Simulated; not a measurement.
U2+, 90 electrons, occupied as [Rn] 5f4.

Calculated with a radial shooting solver on a logarithmic mesh with Libxc functionals: scalar-relativistic Kohn-Sham, PBE, spin-polarised, spherical densities, finite nucleus; open shells are filled with parallel spins first (spin-orbit coupling, left out, can overturn this in heavy ions); Fermi nuclear charge, rms radius 5.8571 fm.

Energy parts (hartree):
| part | energy |
|---|---|
| total | -27960.8272 |
| kinetic | 32835.9455 |
| electron-nucleus | -70706.6615 |
| Hartree | 10381.5293 |
| exchange-correlation | -471.6405 |

Orbitals (lengths in bohr, moments of r in powers of bohr):
| orbital | occ. | eigenvalue (hartree) | <1/r> | <r^4> | <r^2> | <r> |
|---|---|---|---|---|---|---|
| 1s down | 1 | -4260.293 | 122.5 | 1.961e-07 | 0.0002620 | 0.01366 |
| 1s up | 1 | -4260.293 | 122.5 | 1.961e-07 | 0.0002620 | 0.01366 |
| 2s up | 1 | -796.9347 | 28.89 | 0.00002685 | 0.003913 | 0.05733 |
| 2s down | 1 | -796.9346 | 28.89 | 0.00002685 | 0.003913 | 0.05733 |
| 2p up | 3 | -662.6701 | 24.15 | 0.00002441 | 0.003496 | 0.05340 |
| 2p down | 3 | -662.6700 | 24.15 | 0.00002441 | 0.003496 | 0.05340 |
| 3s up | 1 | -201.4593 | 10.65 | 0.0009469 | 0.02506 | 0.1479 |
| 3s down | 1 | -201.4479 | 10.66 | 0.0009468 | 0.02505 | 0.1479 |
| 3p up | 3 | -164.1606 | 9.319 | 0.001128 | 0.02685 | 0.1521 |
| 3p down | 3 | -164.1487 | 9.320 | 0.001128 | 0.02685 | 0.1521 |
| 3d up | 5 | -131.6709 | 8.647 | 0.0008712 | 0.02236 | 0.1383 |
| 3d down | 5 | -131.6617 | 8.647 | 0.0008711 | 0.02236 | 0.1383 |
| 4s up | 1 | -51.56552 | 4.649 | 0.01915 | 0.1157 | 0.3203 |
| 4s down | 1 | -51.55797 | 4.649 | 0.01915 | 0.1157 | 0.3203 |
| 4p up | 3 | -39.37252 | 4.093 | 0.02658 | 0.1350 | 0.3449 |
| 4p down | 3 | -39.36632 | 4.092 | 0.02657 | 0.1350 | 0.3449 |
| 4d up | 5 | -27.05975 | 3.697 | 0.03346 | 0.1474 | 0.3580 |
| 4d down | 5 | -27.05303 | 3.697 | 0.03344 | 0.1474 | 0.3580 |
| 4f up | 7 | -14.00962 | 3.353 | 0.03878 | 0.1473 | 0.3546 |
| 4f down | 7 | -13.99868 | 3.353 | 0.03869 | 0.1472 | 0.3546 |
| 5s up | 1 | -11.70798 | 2.092 | 0.3490 | 0.4989 | 0.6682 |
| 5s down | 1 | -11.66950 | 2.096 | 0.3465 | 0.4972 | 0.6671 |
| 5p up | 3 | -7.95059 | 1.803 | 0.5782 | 0.6359 | 0.7528 |
| 5p down | 3 | -7.89787 | 1.809 | 0.5727 | 0.6330 | 0.7511 |
| 5d up | 5 | -3.98883 | 1.490 | 1.215 | 0.8944 | 0.8873 |
| 5d down | 5 | -3.91977 | 1.496 | 1.203 | 0.8893 | 0.8845 |
| 6s up | 1 | -2.16220 | 0.8863 | 8.669 | 2.457 | 1.483 |
| 6s down | 1 | -2.08177 | 0.8811 | 8.897 | 2.484 | 1.491 |
| 6p up | 3 | -1.27701 | 0.7035 | 21.02 | 3.760 | 1.830 |
| 6p down | 3 | -1.21140 | 0.6943 | 22.21 | 3.852 | 1.851 |
| 7s up | 0 | -0.52907 | 0.3505 | 291.3 | 14.31 | 3.587 |
| 5f up | 4 | -0.51913 | 0.8873 | 19.32 | 2.900 | 1.523 |
| 7s down | 0 | -0.50148 | 0.3467 | 301.9 | 14.57 | 3.620 |
| 6d up | 0 | -0.49232 | 0.4456 | 137.1 | 9.189 | 2.832 |
| 6d down | 0 | -0.45478 | 0.4321 | 152.1 | 9.675 | 2.906 |
| 5f down | 0 | -0.44488 | 0.8688 | 24.35 | 3.164 | 1.578 |

The highest occupied level is 5f up at -14.126 eV. The configuration is held as typed, so some empty levels lie below it. Spin moment in Bohr magnetons: 4.

Run time: the run behind this took 0.36 s of wall time on one thread (processor not recorded).
